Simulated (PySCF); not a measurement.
This PySCF input asks for the NMR shieldings of `[SiH3][CH2][GeH2][Se][GeH3]`, CH10Ge2SeSi; the geometry comes from GFN2-xTB.

```python
import basis_set_exchange as bse
import numpy as np
from pyscf import gto, dft
from pyscf.prop import nmr

atoms = """
Si    1.741051    1.213812    0.647006
C     0.972126    0.493955   -0.937860
Ge    0.505158   -1.421396   -0.794553
Se   -1.010416   -1.885658    0.939748
Ge   -2.561571   -0.277141    0.326509
H     2.914214    0.415670    1.008888
H     2.124680    2.598407    0.357657
H     0.746341    1.188084    1.722651
H     1.667414    0.597808   -1.769827
H     0.070919    1.050255   -1.200841
H     1.708858   -2.294154   -0.512840
H    -0.095440   -1.927384   -2.100897
H    -2.790155   -0.258515   -1.161709
H    -2.139262    1.111633    0.730099
H    -3.858333   -0.597389    1.007675
"""
names = dict.fromkeys(["Si", "C", "Ge", "Se", "H"], "pcSseg-1")
basis = {el: gto.basis.parse(bse.get_basis(n, elements=[el], fmt="nwchem")) for el, n in names.items()}
mol = gto.M(atom=atoms, basis=basis, charge=0, verbose=0)
mf = dft.RKS(mol, xc="PBE0")
mf.grids.level = 2
mf.grids.alignment = dft.numint.BLKSIZE   # the property module wants whole blocks of grid points
mf.conv_tol = 1e-9
mf.kernel()

calc = nmr.RKS(mf)   # GIAO
C = mf.mo_coeff
Co = C[:, mf.mo_occ > 0]
resp = mf.gen_response(singlet=True, hermi=2)
def vind(x):   # induced exchange potential for any number of trial vectors
    d = np.einsum("pi,xij,qj->xpq", C, 2 * x.reshape(-1, C.shape[1], Co.shape[1]), Co, optimize=True)
    return np.einsum("xpq,pi,qj->xij", resp(d - d.transpose(0, 2, 1)), C, Co, optimize=True).ravel()
mo1, _ = nmr.rhf.solve_mo1(calc, with_cphf=vind)
sigma = calc.kernel(mo1)
for i, s in enumerate(sigma):   # ppm
    print("%2d %-2s %9.2f" % (i, mol.atom_pure_symbol(i), np.trace(s) / 3))
```

Q: Give the expected output.

A: 
```
 0 Si    423.61
 1 C     193.76
 2 Ge   1403.10
 3 Se   2441.94
 4 Ge   1519.94
 5 H      27.81
 6 H      27.57
 7 H      27.46
 8 H      31.65
 9 H      31.23
10 H      26.87
11 H      26.45
12 H      27.37
13 H      27.27
14 H      27.34
```

These numbers come from an equivalent density-fitted implementation of the same equations, which agrees with the script to about 0.01 ppm for H and up to a few tenths of a ppm for heavy atoms, so last digits may differ.

Relativistic effects, spin–orbit coupling among them, are left out; they matter for Ge, Se and for the light atoms bonded to it.

Size and cost of the density-fitted run: 214 basis functions, 53 s wall time on 1 thread of an Arm Neoverse V1, shared host; peak memory 0.95 GiB.
